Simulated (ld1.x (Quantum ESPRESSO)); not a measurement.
# Transferability test, TM potential for Ac

* Element: Ac
* Generator: ld1.x (Quantum ESPRESSO) 7.5
* Type: norm-conserving Troullier–Martins (Kleinman–Bylander form)
* Functional: LDA (PZ)
* Relativity: scalar-relativistic
* Frozen core: [Xe] 4f14 5d10 6s2
* Valence charge: 9
* Reference configuration: 6p6 6d1 7s2 7p0
* Partial waves: 7s (bound): rc 3.60 bohr; 6p (bound): rc 2.15 bohr; 6d (bound): rc 3.30 bohr; 5f channel at 0.05 Ry: rc 2.90 bohr
* Local potential: all-electron potential smoothed inside 3.40 bohr (lloc = -1)
* Core correction: a·sin(br)/r model core inside 1.25 bohr

Energies are relative to the spin-unpolarised reference configuration 6p6 6d1 7s2 7p0; without spin polarisation the order of configurations can differ from experiment. Spin-polarised rows fill each open shell by Hund’s rule, majority spin first.

```json
{"valence configuration": "6p6 6d1 7s1 7p0", "charge": "+1", "ΔE all-electron (eV)": "6.459", "error AE − PS (meV)": "-2.7"}
{"valence configuration": "6p6 6d1 7s0 7p0", "charge": "+2", "ΔE all-electron (eV)": "17.986", "error AE − PS (meV)": "-5.8"}
{"valence configuration": "6p6 6d0 7s0 7p0", "charge": "+3", "ΔE all-electron (eV)": "35.249", "error AE − PS (meV)": "+23"}
{"valence configuration": "6p6 6d1 7s1 7p1", "charge": "0", "ΔE all-electron (eV)": "2.923", "error AE − PS (meV)": "+27"}
{"valence configuration": "6p6 6d2 7s0 7p0", "charge": "+1", "ΔE all-electron (eV)": "7.828", "error AE − PS (meV)": "-29"}
{"valence configuration": "6p6 6d1 7s0 7p2", "charge": "0", "ΔE all-electron (eV)": "6.043", "error AE − PS (meV)": "+61"}
{"valence configuration": "6p6 6d1 7s2 7p0 (spin-polarised)", "charge": "0", "ΔE all-electron (eV)": "-0.084", "error AE − PS (meV)": "+0.1"}
{"valence configuration": "6p6 6d1 7s1 7p0 (spin-polarised)", "charge": "+1", "ΔE all-electron (eV)": "6.032", "error AE − PS (meV)": "+8.1"}
```

Q: What are ΔE and the potential's error for 6p6 6d1 7s1.5 7p0?

A: ΔE = 2.624 eV all-electron; the error (AE − PS) is -1.1 meV.

Levels in the configuration 6p6 6d1 7s0 7p0:

```csv
level,all-electron (eV),pseudo (eV)
6p,-32.688,-32.555
6d,-13.561,-13.532
```

These tests converged, but a pseudo level misses the all-electron one widely, so the file describes the atom poorly there or has found another state: 6p6 6d0 7s0 7p0: empty 7s by 3.3 eV.

Note: ghost state, extra bound levels that the all-electron valence spectrum of the same l lacks: s at -13.0 eV. A true bound ghost makes a file unfit for plane-wave use.

Timing: the run behind this took 2.9 s of wall time on one thread (processor not recorded).
